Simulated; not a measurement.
Ac X, configuration [Hg].

All-electron calculation, scalar-relativistic Kohn-Sham, LDA (Slater exchange, VWN5 correlation), spin-polarised, spherical densities, finite nucleus; Fermi nuclear charge, rms radius 5.6697 fm. Program: a radial shooting solver on a logarithmic mesh with Libxc functionals.

Energy parts (eV):
total: -698248.97
kinetic: 809480.55
electron-nucleus: -1748875.53
Hartree: 252791.22
exchange-correlation: -11645.22

Orbitals (lengths in bohr, moments of r in powers of bohr; r(90%) holds 90 % of the orbital's charge):
orbital  occ.  eigenvalue (eV)      <r>  r(90%)
1s          2        -107024.7  0.01434  0.0265
2s          2        -19854.53  0.06025  0.0940
2p          6        -16709.13  0.05563  0.0910
3s          2        -5036.146   0.1554   0.228
3p          6        -4154.799   0.1588   0.238
3d         10        -3346.921   0.1442   0.223
4s          2        -1335.072   0.3380   0.484
4p          6        -1046.485   0.3626   0.524
4d         10        -741.8043   0.3773   0.559
4f         14        -413.8067   0.3782   0.589
5s          2        -373.5355   0.7116    1.01
5p          6        -285.5004   0.7993    1.14
5d         10        -189.1977   0.9400    1.36
6s          2        -141.2359    1.461    2.04

The highest occupied level is 6s at -141.24 eV. The density falls to 0.001 e/bohr^3 at r = 2.65 bohr.

Run time: the calculation behind this took 0.24 s of wall time on one thread (processor not recorded).
